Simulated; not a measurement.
Coupled-cluster diagnostics for Ti(NCS)(NMe2)3 (C₇H₁₈N₄STi).

Geometry of the singlet (PBE-D4/def2-SVP):

Cartesian coordinates in Å:
```
Ti -0.323 0.233 0.230
N -1.713 1.235 1.219
C -2.564 1.849 1.824
S -3.687 2.657 2.619
N -1.087 -1.030 -0.957
C -2.090 -1.889 -0.353
C -0.895 -1.240 -2.373
H -3.096 -1.750 -0.817
H -2.198 -1.663 0.731
H -1.824 -2.970 -0.445
H -0.122 -0.549 -2.763
H -0.563 -2.284 -2.593
H -1.836 -1.075 -2.953
N 0.818 -0.718 1.405
C 1.360 0.082 2.490
C 1.185 -2.114 1.452
H 1.026 -0.286 3.490
H 1.025 1.139 2.402
H 2.477 0.084 2.488
H 0.736 -2.659 0.598
H 2.293 -2.250 1.399
H 0.848 -2.605 2.397
N 0.766 1.389 -0.801
C 0.025 2.315 -1.640
C 2.200 1.560 -0.845
H 0.210 3.379 -1.356
H -1.069 2.138 -1.546
H 0.290 2.203 -2.720
H 2.695 0.824 -0.181
H 2.600 1.412 -1.878
H 2.510 2.585 -0.526
```

Correlated methods freeze 21 core orbitals; core or outer-core shells of Ti are correlated, in sets that lack core-valence functions.

Estimate the CCSD(T) correlation energy, the shares of MP2 and (T), T1 and the reference's ⟨S²⟩ for: charge 0, singlet, own geometry in def2-SVP; and the rough time on 2 threads of AMD EPYC 7R13 on a shared host and a share (18 GiB) of an NVIDIA H100 80GB HBM3.


```
                          state     basis  correlation (eV)  MP2 share (%)  (T) share (%)     T1  ⟨S²⟩ (pure)  wall time
charge 0, singlet, own geometry  def2-SVP           -63.346           91.5            4.3  0.021  0.00 (0.00)       15 s
```
Customary marks for T1 are 0.02 (closed shells), 0.045 (open shells) and about 0.05 (3d metals). T1 exceeds 0.02 in 1 of 1 rows and 0.045 in 0; the higher it lies, the less the single-reference result can be trusted.
